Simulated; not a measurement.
Values are calculated unless marked as measured or tabulated.
Task: Es16+, 83 electrons, occupied as [Hg] 5f3. Level of theory: non-relativistic Kohn-Sham, PBE, spin-polarised, spherical densities, point nucleus; open shells are filled with parallel spins first (spin-orbit coupling, left out, can overturn this in heavy ions); relativity is left out, which matters for an element this heavy (a radial shooting solver on a logarithmic mesh with Libxc functionals). Some entries of the table are withheld. Estimate them.

orbital  occ.  eigenvalue (eV)  <r> (bohr)  <1/r> (bohr^-1)
1s down     1        -117307.9     0.01527            98.44
1s up       1        -117307.9     0.01527            98.44
2s up       1        -20914.55     0.06372            23.42
2s down     1        -20914.48     0.06372            23.42
2p up       3        -20295.50     0.05368            23.47
2p down     3        -20295.47     0.05368            23.47
3s up       1        -5635.001      0.1577            9.284
3s down     1        -5634.101      0.1577            9.285
3p up       3        -5327.438      0.1493            9.254
3p down     3        -5326.611      0.1493            9.254
3d up       5        -4752.706      0.1289            9.213
3d down     5        -4752.095      0.1289            9.213
4s up       1        -1705.765      0.3317            4.274
4s down     1        -1705.430      0.3317            4.274
4p up       3        -1559.976      0.3298            4.203
4p down     3        -1559.618      0.3297            4.203
4d up       5        -1287.237      0.3231            4.065
4d down     5        -1286.805      0.3231            4.065
4f up       7        -906.9571      0.3044            3.859
4f down     7        -906.2714      0.3043            3.859
5s up       1        -607.9098      0.6583            2.073
5s down     1        -605.1206      0.6576            2.077
5p up       3        -547.3482      0.6774            1.996
5p down     3        -544.4942      0.6767            1.999
5d up       5              (1)         (2)            1.833
5d down     5              (3)         (4)            1.836
5f up       3        -303.0777      0.8249            1.549
5f down     0        -300.0916      0.8257            1.549
6s up       1        -288.0128       1.220              (5)
6s down     1        -286.0617       1.225              (6)

Result: 
(1) 5d up eigenvalue (eV): -438.6525
(2) 5d up <r> (bohr): 0.7222
(3) 5d down eigenvalue (eV): -435.6975
(4) 5d down <r> (bohr): 0.7216
(5) 6s up <1/r> (bohr^-1): 1.092
(6) 6s down <1/r> (bohr^-1): 1.086

The calculation behind this took 0.31 s of wall time on one thread (processor not recorded).
